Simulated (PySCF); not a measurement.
CH₅ClGeO₂, SMILES [CH3][Ge]([OH])([OH])[Cl]. Atoms are numbered in the order given.

```xyz
10

C      1.9898    -0.1708    -0.4765
Ge     0.0886     0.0794    -0.2621
O     -0.8867    -0.9051    -1.3750
O     -0.2712     1.7901    -0.5350
Cl    -0.5772    -0.4978     1.7409
H      2.2410    -0.1061    -1.5450
H      2.5232     0.6166     0.0738
H      2.2809    -1.1560    -0.0878
H     -1.5255    -1.4577    -0.9041
H     -1.2186     1.9701    -0.6064
```
Charge 0, spin multiplicity 1.

The structure is a stationary point at B3LYP-D3(BJ)/def2-SVP. This is a generated structure with no PubChem entry under its InChIKey; it may be hypothetical. The values are those of a single conformer.

Two levels are set side by side: PBE/pcSseg-1 (PySCF) and B3LYP/pcSseg-1 (PySCF). GIAO shifts against GeH4 (⁷³Ge), H2O (¹⁷O), HCl (³⁵Cl), TMS (¹H), TMS (¹³C) at the same level; non-relativistic, no solvent, atoms listed together averaged. Without spin–orbit terms, shifts of atoms bonded to Cl or Br come out too high at both levels. Differences are taken from unrounded values.

| quantity | B3LYP | PBE | PBE minus B3LYP |
|---|---|---|---|
| δ(¹³C) of C1 (ppm) | 6.6 | 7.1 | 0.5 |
| δ(⁷³Ge) of Ge2 (ppm) | 429.0 | 451.4 | 22.4 |
| δ(¹⁷O) of O3, O4 (ppm) | 89.0 | 101.1 | 12.1 |
| δ(³⁵Cl) of Cl5 (ppm) | 90.5 | 119.3 | 28.9 |

Rough cost on one machine, each run with all the roots and properties that it gave: B3LYP against PBE within a factor of 2.
